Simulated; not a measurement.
The plutonium ion Pu4+, configuration [Rn] 5f4 (the NIST ground configuration). All-electron calculation, scalar-relativistic Kohn-Sham, PBE, spin-unpolarised, spherical densities, finite nucleus; Fermi nuclear charge, rms radius 5.8948 fm. Program: a radial shooting solver on a logarithmic mesh with Libxc functionals.

Normalised radial functions P(r) = r R(r), r in bohr:

r,4f,5d
0.001491,0.0000,0.0001
0.002296,0.0000,0.0003
0.003565,0.0000,0.0008
0.005535,0.0000,0.0027
0.008526,0.0002,0.0081
0.01324,0.0012,0.0242
0.02056,0.0055,0.0674
0.03166,0.0231,0.1651
0.04916,0.0902,0.3399
0.07633,0.2977,0.5006
0.1176,0.7644,0.3439
0.1826,1.4489,-0.3220
0.2835,1.7968,-0.7020
0.4366,1.3134,0.1737
0.678,0.4839,1.2253
1.053,0.0706,0.9443
1.622,0.0031,0.2624
2.518,0.0000,0.0220
3.909,0.0000,0.0004

4f: eigenvalue -461.32 eV, 0 radial nodes, <r> = 0.340 bohr, 90 % of the charge inside 0.526 bohr. 5d: eigenvalue -149.76 eV, 2 radial nodes at r = 0.152, 0.412 bohr, <r> = 0.838 bohr, 90 % of the charge inside 1.22 bohr.

Time and hardware: the run behind this needed 0.16 s of wall time on one thread (processor not recorded).
